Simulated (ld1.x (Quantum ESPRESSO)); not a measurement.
**Transferability test, TM semilocal potential for Nd**

neodymium, norm-conserving Troullier–Martins (semilocal form), made with ld1.x (Quantum ESPRESSO) 7.5 (PBE, scalar-relativistic). Core [Kr], reference 4d10 4f4 5s2 5p6 5d1 6s1 6p0. Waves: 5p (bound): rc 2.20 bohr; 4d (bound): rc 0.90 bohr; 4f (bound): rc 1.05 bohr; 5s (bound): rc 1.65 bohr. Local part: the s channel. Core correction: Bessel-smoothed model core, default radius (core density twice the valence density).

Occupied shells without a wave of their own: 5d, 6s. They enter only through the test configuration that unscreens the potential, and ld1.x also counts them in the model core charge.

Energies are relative to the spin-unpolarised reference configuration 4d10 4f4 5s2 5p6 5d1 6s1 6p0; without spin polarisation the order of configurations can differ from experiment.

ld1.x takes every shell without a wave as core, so the model core holds the 5d, 6s electrons as well and exchange and correlation see them twice. This cancels in the reference configuration, but the file is broken for other ones, and its errors say nothing about a proper core correction.

```json
{"valence configuration": "4d10 4f4 5s2 5p6 5d0 6s2 6p0", "charge": "0", "ΔE all-electron (eV)": "-1.707", "error AE − PS (meV)": "+41"}
{"valence configuration": "4d10 4f4 5s2 5p6 5d0 6s1 6p0", "charge": "+1", "ΔE all-electron (eV)": "4.092", "error AE − PS (meV)": "-71"}
{"valence configuration": "4d10 4f4 5s2 5p6 5d0 6s0 6p0", "charge": "+2", "ΔE all-electron (eV)": "14.878", "error AE − PS (meV)": "-487"}
{"valence configuration": "4d10 4f3 5s2 5p6 5d1 6s2 6p0", "charge": "0", "ΔE all-electron (eV)": "0.130", "error AE − PS (meV)": "+146"}
{"valence configuration": "4d10 4f4 5s2 5p6 5d0.5 6s1.5 6p0", "charge": "0", "ΔE all-electron (eV)": "-0.881", "error AE − PS (meV)": "+23"}
{"valence configuration": "4d10 4f5 5s2 5p6 5d0 6s0 6p0", "charge": "+1", "ΔE all-electron (eV)": "6.653", "error AE − PS (meV)": "-260"}
{"valence configuration": "4d10 4f3 5s2 5p6 5d1 6s1 6p0", "charge": "+1", "ΔE all-electron (eV)": "6.395", "error AE − PS (meV)": "+55"}
```

These tests converged, but a pseudo level misses the all-electron one widely, so the file describes the atom poorly there or has found another state: 4d10 4f4 5s2 5p6 5d0 6s0 6p0: empty 6p by 6.7 eV; 4d10 4f3 5s2 5p6 5d1 6s1 6p0: empty 6p by 3.9 eV.

Timing: the calculation behind this needed 2.5 s of wall time on one thread (processor not recorded).
